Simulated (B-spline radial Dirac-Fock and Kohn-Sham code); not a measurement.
# Electron momentum distribution of Am⁸⁰⁺: Compton profiles

System: americium as Am⁸⁰⁺ in the configuration [Ne] 3s2 3p3.

Calculated with a radial atomic solver, using the impulse approximation on Dirac-Fock orbitals of the configuration average with a finite nucleus. pz is in atomic units of momentum; subshell profiles are per electron, for a selection of subshells; open shells are spread over both j values by their weights.

```csv
pz,J total,J 2p3/2,J 3s1/2,J 3p3/2
0,0.3411,0.0144,0.0504,0.0325
0.8,0.3401,0.0144,0.0499,0.0325
1,0.3396,0.0144,0.0497,0.0325
1.2,0.3390,0.0144,0.0494,0.0325
1.4,0.3383,0.0144,0.0491,0.0325
1.6,0.3374,0.0144,0.0487,0.0325
1.8,0.3365,0.0144,0.0483,0.0325
2,0.3354,0.0144,0.0478,0.0325
2.5,0.3323,0.0144,0.0465,0.0325
3,0.3286,0.0144,0.0449,0.0324
4,0.3193,0.0144,0.0411,0.0321
5,0.3079,0.0144,0.0366,0.0316
7,0.2804,0.0143,0.0272,0.0296
10,0.2340,0.0141,0.0149,0.0239
15,0.1666,0.0133,0.00559,0.0119
20,0.1236,0.0118,0.00453,0.00440
30,0.07573,0.00780,0.00303,0.00178
40,0.04595,0.00435,0.000934,0.00154
60,0.01825,0.00113,0.000154,0.000496
100,0.004872,9.44e-05,0.000104,3.93e-05
```

J(0) = 0.3411. The 3s1/2 subshell gives the largest part, 30 %.

Mean momentum ⟨p⟩ by subshell (a.u.): 1s1/2 119, 2s1/2 42.7, 2p1/2 55.0, 2p3/2 43.5, 3s1/2 22.9, 3p1/2 27.0, 3p3/2 23.7.
